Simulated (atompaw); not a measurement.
## Building the PAW (atompaw) potential for V (PBE, scalar-relativistic).

Input for atompaw 4.2.0.5:

```
V 23
GGA-PBE scalarrelativistic loggrid 1500 logderivrange -2 5 176
4 4 3 0 0 0
4 0 1.5
4 1 0
3 2 3.5
0 0 0
c
c
c
v
c
c
v
v
2
3.00 2.25 2.55 2.00
y
0.05
n
y
0.95
n
y
0.1
n
custom rrkj gramschmidtortho sinc
bessel
3.00
3.00
3.00
3.00
2.45
2.45
PWSCFOUT
UPFDX 0.0125d0 UPFXMIN -7.d0 UPFZMESH 23.d0
END
```

Command:

```bash
atompaw < V.input > V.log
```

Resulting log (summary file):

```
Completed calculations for V (AE)

 Exchange-correlation type: GGA, Perdew-Burke-Ernzerhof

 Radial integration grid is logarithmic
 r0 =   3.5730895E-04 h =   8.2181060E-03   n =      1500 rmax =   8.0000000E+01

 Scalar relativistic calculation

 AEatom converged in  34 iterations
   nz     =  23.00
   delta  =       2.520754762308E-15

 All Electron Orbital energies:
  n  l      occupancy      energy
  1  0      2.0000000E+00 -3.9414768E+02
  2  0      2.0000000E+00 -4.4120692E+01
  3  0      2.0000000E+00 -5.0113278E+00
  4  0      1.5000000E+00 -3.1170270E-01
  2  1      6.0000000E+00 -3.6811122E+01
  3  1      6.0000000E+00 -3.0923782E+00
  4  1      0.0000000E+00 -8.9618693E-02
  3  2      3.5000000E+00 -2.6500243E-01

 Total energy
   Total                    :    -1898.00644398840996

 ---
 Completed calculations for V (SC)

 Exchange-correlation type: GGA, Perdew-Burke-Ernzerhof

 Radial integration grid is logarithmic
 r0 =   3.5730895E-04 h =   8.2181060E-03   n =      1500 rmax =   8.0000000E+01

 Scalar relativistic calculation

 SCatom converged in   4 iterations
   nz     =  23.00
   delta  =       3.954334543200E-17

 Valence Electron Orbital energies:
  n  l      occupancy      energy
   4  0      1.5000000E+00 -3.1170270E-01
   4  1      0.0000000E+00 -8.9618693E-02
   3  2      3.5000000E+00 -2.6500243E-01

 Total energy
   Total                    :    -1898.00644399214730
   Valence                  :      -97.00520411327562

 PAW parameters:
       lmax =            2
         rc =    3.0128553059558079
        irc =         1101
   rc_shape =    2.2596614529013852
    rc_vloc =    2.5561569277179146
    rc_core =    2.0140391602612802
   Vloc: truncated form - Vps(r)=A.sin(qr)/r for r<rc
   Projector type: RRKJ pseudization + Gram-Schmidt ortho.
   Sinc^2 compensation charge shape zeroed at   2.2597E+00

 Number of basis functions     6
 No.   n  nodes  l      Energy         Cp coeff         Occ
  1    4    3    0   -0.3117027E+00  0.1000000E+01  0.1500000E+01
  2  999    4    0    0.5000000E-01  0.7057316E-02  0.0000000E+00
  3    4    2    1   -0.8961869E-01  0.1000000E+01  0.0000000E+00
  4  999    3    1    0.9500000E+00  0.5555782E-01  0.0000000E+00
  5    3    0    2   -0.2650024E+00  0.1000000E+01  0.3500000E+01
  6  999    1    2    0.1000000E+00  0.1134434E+00  0.0000000E+00

 Eigenvalues of overlap operator (in the basis of projectors):
    1        3.16060133E-01
    2        3.36172587E-01
    3        8.81518580E-01
    4        1.35274120E+00
    5        6.86621940E+00
    6        1.38430415E+01

 Orbital leakage outside PAW augmentation regions
   orb  is_core?  %out_of_sphere
   1 0    T           0.00
   2 0    T           0.00
   3 0    T           0.02
   4 0    F          58.32
   2 1    T           0.00
   3 1    T           0.10
   4 1    F          84.09
   3 2    F           8.38

 Summary of PAW energies
   Total valence energy     :    -97.00520556636933
   Smooth energy            :      6.24182532584528
   One center               :   -103.24703089221461
   Smooth kinetic           :      4.56795554907835
   Vloc energy              :      1.44330990297961
   Smooth exch-corr         :     -3.38471258544422
   One-center xc            :    -87.00328383845148
```

The run took about 4.5 s on one core of a shared server CPU.
